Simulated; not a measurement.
`[NH2][AlH][OH]` + `B[N](C)[GeH3]` → `[CH3][Al]([NH2])[OH]` + `B[NH][GeH3]`  (redistribution)

Computed with an electronic-structure code on PBE0-D4/def2-TZVP structures; ΔE is electronic, products minus reactants. CCSD(T)/CBS adds triple-zeta CCSD(T) − MP2 to the extrapolated MP2 energy (def2 sets, frozen cores). This one scheme is used for every species. DFT in def2-TZVPP. HSE06 is defined as in plane-wave codes. For Ge outer-core shells are correlated without core-valence functions, which leaves a few kJ/mol of doubt a bond. Scalar relativity is left out up to krypton. Each species was taken in one conformer, which may not be the lowest.

(1) Is it downhill or uphill in electronic energy at CCSD(T)/CBS, and by how much? (An estimate is asked.)

(2) What do these levels give: r2SCANh-D4, r2SCAN0-D4, ωB97X-V, PBE-QIDH, PBE0, r2SCANh, r2SCAN0, HSE06, RPA@PBE/def2-TZVPP, HF/def2-TZVPP, CCSD(T)/def2-TZVPP, SCS-MP2/def2-QZVPP? (Estimate.)

Largest T1 diagnostic among the species: 0.013.

Answers

(1) Computed: Downhill: ΔE = -17.8 kcal/mol.

(2) The calculation gave: r2SCANh-D4 -18.7, r2SCAN0-D4 -18.8, ωB97X-V -17.1, PBE-QIDH -18.0, PBE0 -18.4, r2SCANh -18.9, r2SCAN0 -18.9, HSE06 -18.4, RPA@PBE/def2-TZVPP -15.5, HF/def2-TZVPP -17.7, CCSD(T)/def2-TZVPP -17.2, SCS-MP2/def2-QZVPP -17.2 kcal/mol.

At CCSD(T), def2-SVP lies +3.8 kcal/mol from the extrapolated value and def2-TZVPP +0.6 kcal/mol. The D4 term adds +1.0 kcal/mol with B3LYP and +0.5 kcal/mol with PBE0; it sums over pairs of atoms, weighted by their polarisabilities, and B3LYP, whose exchange is more repulsive, gets the larger term. Leaving LDA and LC-ωPBE aside and taking each functional with its dispersion term where it has one, the values, not all of them listed here, spread over 2.4 kcal/mol, from r2SCAN0-D4 to revPBE-D4. LDA lies +2.0 kcal/mol from PBE without D4.

B3LYP here is the variant with VWN-RPA as its local correlation; programs differ in this.

Wall times of runs on species here (7 to 12 atoms): revPBE-D4/def2-TZVPP single point (4 runs), 2 to 2.9 s each on 2 threads; CCSD(T)/def2-SVP single point (4 runs), 2.1 to 11 s each on 2 threads; wB97X-V/def2-TZVPP single point (4 runs), 4.7 to 11 s each on 2 threads; PBE0-D4/def2-TZVP vibrational analysis (4 runs), 62 s to 2.2 min each on 2 threads, plus one NVIDIA H100 GPU for one of the runs. The processor was AMD EPYC 7R13 (where recorded). Some hosts and some GPUs were shared, so the times are rough. The program was a development build.
